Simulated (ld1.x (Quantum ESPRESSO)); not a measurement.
**Building the PAW potential for copper (Cu) (PBE, scalar-relativistic).**

ld1.x (Quantum ESPRESSO) 7.5 input, shortened:

```
&input
   title='Cu', zed=29., rel=1, dft='PBE', iswitch=3,
   config='[Ar] 3d10 4s0 4p1 4f-2'
 /
 &inputp
   pseudotype=3, lpaw=.true., tm=.true., lloc=-1, rcloc=2.30,
   nlcc=.true., new_core_ps=.true., rcore=0.48,
   which_augfun='PSQ', rmatch_augfun_nc=.true.
 /
7
4S  1  0   0.00   0.00  1.80  2.40  0.0
4S  1  0   0.00   2.65  1.80  2.40  0.0
4P  2  1   1.00   0.00  1.70  2.20  0.0
4P  2  1   0.00   1.25  1.70  2.20  0.0
3D  3  2  10.00   0.00  0.95  1.15  0.0
3D  3  2   0.00   0.15  0.95  1.15  0.0
4F  4  3  -2.00  -0.05  1.35  1.80  0.0
 &test
   configts(1)='3d10 4s0 4p1'
 /
```

All-electron outer shells of the reference configuration (PBE, scalar-relativistic, ld1.x):

| shell | level (eV) | outermost node (bohr) | outermost maximum (bohr) |
| --- | --- | --- | --- |
| 3s | -116.83 | 0.29 | 0.61 |
| 3p | -74.29 | 0.26 | 0.62 |
| 3d | -7.15 | – | 0.60 |
| 4s | -6.07 | 0.89 | 2.21 |
| 4p | -1.71 | 0.97 | 3.35 |

Results:

* Cutoffs needed: 110 Ry and 180 Ry (the cutoffs (Ry, on a coarse ladder) from which the occupation-weighted sum of valence levels, in a spherical-Bessel basis at the reference potential, stays within 10 and 1 mRy of its value at 400 Ry)
* Ghost test: no extra level below or beside the all-electron valence levels (s, p, d, f tested) (spherical-Bessel basis up to 400 Ry, 20 bohr box)
* Largest excitation error: -81 meV (all-electron minus pseudo) for 3d9 4s2 4p0, out of 7 test configurations
* Lowest eigenvalue of the overlap operator: 0.63 (s channel)
* Density cutoff estimated by the generator: 573 Ry

Generation and tests took about 1.6 s on one core of a shared server CPU.
